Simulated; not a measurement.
An input meant for Mg₂I₃⁺ (charge 1, singlet; scaled by 1.25).

```yaml
crystal:
  periodic: [false, false, false]
  atoms:
    - {symbol: Mg, position_ang: [1.051220, -0.404460, -0.257676]}
    - {symbol: Mg, position_ang: [-3.158438, 1.204348, 0.769249]}
    - {symbol: I, position_ang: [-0.480271, 2.508950, -1.249681]}
    - {symbol: I, position_ang: [3.999680, -1.502004, -0.948209]}
    - {symbol: I, position_ang: [-1.412191, -1.806846, 1.686317]}
basis:
  gaussian: {orbitals: def2-SVPD, fitting: {mean_field: cc-pVTZ-jkfit}}
total_charge: 1
hamiltonian: {xc: {name: wB97X-D}}
scf: {omitted_lower_state_checks: [starts]}
```

```sh
$ dft run in.yaml --threads 4 --pin off --events-out ev --progress --plain --max-ram 4787MiB
```

Output, abridged:

```
Error: YAML parse error: error: line 12 column 19: hamiltonian.xc: no functional is named "wB97X-D"; the names, which are not case-sensitive, are SVWN5, SPW92, PBE, PBE0, PBEsol, revPBE, revPBE0, RPBE, rPW86-PBE, HSE06, wPBEh, LC-wPBE, HISS, HF, BLYP, B3LYP, B3LYP5, BHLYP, CAM-B3LYP, r2SCAN, r2SCANh, r2SCAN0, r2SCAN50, B97, wB97, wB97X, wB97X-V, B97M-V, wB97M-V, B2PLYP, B2GP-PLYP, PBE0-DH, PBE-QIDH
10 |   gaussian: {orbitals: def2-SVPD, fitting: {mean_field: cc-pVTZ-jkfit}}
11 | total_charge: 1
12 | hamiltonian: {xc: {name: wB97X-D}}
13 | scf: {omitted_lower_state_checks: [starts]}
```

In this input the method's name isn't one that the program takes here. The program refused the input.

The run behind this (5 atoms in its input) lasted 0.05 s of wall time on 4 threads of Arm Neoverse V2. The host was shared, so the time is rough. The program was a development build.
